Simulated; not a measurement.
A set of 12 reactions (ligand exchange), with CCSD(T)/CBS values in kJ/mol:

```
                                                                            reaction      ΔE
                                          `CCB(O)O` + `C[SeH]` → `C[Se]B(O)O` + `CC`   -55.9
                                 `C[SiH](Cl)[SnH3]` + H₂S → `C[SiH](S)Cl` + `[SnH4]`   -37.0
                                             `NBS` + `O[SiH2]F` → `F[SiH2]OBS` + NH₃    -3.9
               `F[SiH]([AlH2])[AlH][Cl]` + `BN` → `B[NH][AlH][Cl]` + `F[SiH2][AlH2]`   -53.5
`[SiH3][O][GeH2][SiH3]` + `O[Si]1(O)CO1` → `O[Si]1(O[SiH3])CO1` + `[OH][GeH2][SiH3]`     1.0
                         `C[SiH2][AlH][AlH2]` + NH₃ → `[NH2][AlH][AlH2]` + `C[SiH3]`   -96.7
                               `CC(C)CB(Cl)Cl` + `N=C=O` → `O=C=NB(Cl)Cl` + `CC(C)C`   -83.7
                                     `[F][GeH2][I]` + CH₃NH₂ → `C[NH][GeH2][F]` + HI    57.1
      `[NH2][Ge]([Cl])([Cl])[Cl]` + `CC(C)N` → `CC(C)[NH][Ge]([Cl])([Cl])[Cl]` + NH₃   -10.7
                                 `[OH][AlH][SiH2]P` + H₂S → `PS` + `[OH][AlH][SiH3]`    20.7
`N[SiH2][Ga]([F])[SiH3]` + `N[Si](O)(F)F` → `N[SiH2]O[Si](N)(F)F` + `[F][GaH][SiH3]`  -119.8
   `[F][GeH2][SiH2][SiH3]` + `N=C[SiH3]` → `[F][GeH2]/[N]=C/[SiH3]` + `[SiH3][SiH3]`     2.6
```

Computed with an electronic-structure code on PBE0-D4/def2-TZVP structures; ΔE is electronic, products minus reactants. CCSD(T)/CBS is the MP2 limit (def2-TZVPP, def2-QZVPP) plus CCSD(T) − MP2 in def2-TZVPP, frozen cores. This one scheme is used for every species. DFT in def2-TZVPP. Elements past krypton have def2 core potentials. For Ga, Ge, I, Se, Sn outer-core shells are correlated without core-valence functions, which leaves a few kJ/mol of doubt a bond. Scalar relativity is left out up to krypton. Each species was taken in one conformer, which may not be the lowest. Close contacts that the SMILES don't draw, and that count in the energies: Cl···Al 2.51 Å in `F[SiH]([AlH2])[AlH][Cl]`; H···Al 1.99 Å in `B[NH][AlH][Cl]`.

(1) Give the mean, mean absolute and largest difference (level minus CCSD(T)/CBS, kJ/mol) for: PBE-D4, r2SCAN-D4, PBE0-D4, ωB97X-V, ωB97M-V, B2PLYP, PBE, HF/def2-TZVPP, SCS-MP2/def2-TZVPP, CCSD(T)/def2-TZVPP, HF/def2-QZVPP, SCS-MP2/def2-QZVPP, HF/CBS(def2), MP2/CBS(def2). (Estimate.)

The largest T1 diagnostic in the set is 0.018, for `N=C=O` (customary mark 0.02).

CCSD(T)/CBS is a level of theory with its own doubt, and the functionals carry their triple-zeta basis error, so these figures describe this set and don't rank the functionals.

## Answers

(1) Computed: 
| level | mean | mean absolute | largest |
| --- | --- | --- | --- |
| PBE-D4 | 7.7 | 8.7 | 28.7 |
| r2SCAN-D4 | 1.2 | 3.9 | -7.4 |
| PBE0-D4 | 5.8 | 7.0 | 20.3 |
| ωB97X-V | -0.2 | 2.4 | -6.9 |
| ωB97M-V | -0.5 | 3.6 | -8.5 |
| B2PLYP | -2.2 | 4.2 | -12.5 |
| PBE | 8.1 | 10.0 | 28.6 |
| HF/def2-TZVPP | -7.7 | 12.2 | -23.4 |
| SCS-MP2/def2-TZVPP | -5.1 | 5.6 | -11.0 |
| CCSD(T)/def2-TZVPP | -1.0 | 1.9 | -6.2 |
| HF/def2-QZVPP | -8.3 | 13.0 | -26.4 |
| SCS-MP2/def2-QZVPP | -4.7 | 5.1 | -11.5 |
| HF/CBS(def2) | -8.4 | 13.2 | -26.8 |
| MP2/CBS(def2) | -2.8 | 4.1 | -8.9 |

Wall times of runs on species here (2 to 16 atoms): PBE-D4/def2-TZVPP single point (45 runs), 0.2 to 9 s each on 2 to 5 threads, plus one NVIDIA H100 GPU for 5 of the runs; r2SCAN-D4/def2-TZVPP single point (45 runs), 0.45 to 12 s each on 2 to 5 threads, plus one NVIDIA H100 GPU for 5 of the runs; wB97X-V/def2-TZVPP single point (45 runs), 0.45 to 19 s each on 2 to 5 threads, plus one NVIDIA H100 GPU for 5 of the runs; MP2/def2-QZVPP single point (35 runs), 3.6 to 38 s each on 2 to 5 threads, plus one NVIDIA H100 GPU for 6 of the runs; PBE0-D4/def2-TZVP relaxation (45 runs), 0.6 s to 2.6 min each on 2 to 5 threads, plus one NVIDIA H100 GPU for 6 of the runs; PBE0-D4/def2-TZVP vibrational analysis (37 runs), 2.9 s to 6.7 min each on 2 to 5 threads, plus one NVIDIA H100 GPU for 2 of the runs. They ran on various AMD EPYC, Arm Neoverse and Intel Xeon processors (where recorded). Some hosts and some GPUs were shared with other jobs. The program was a development build.
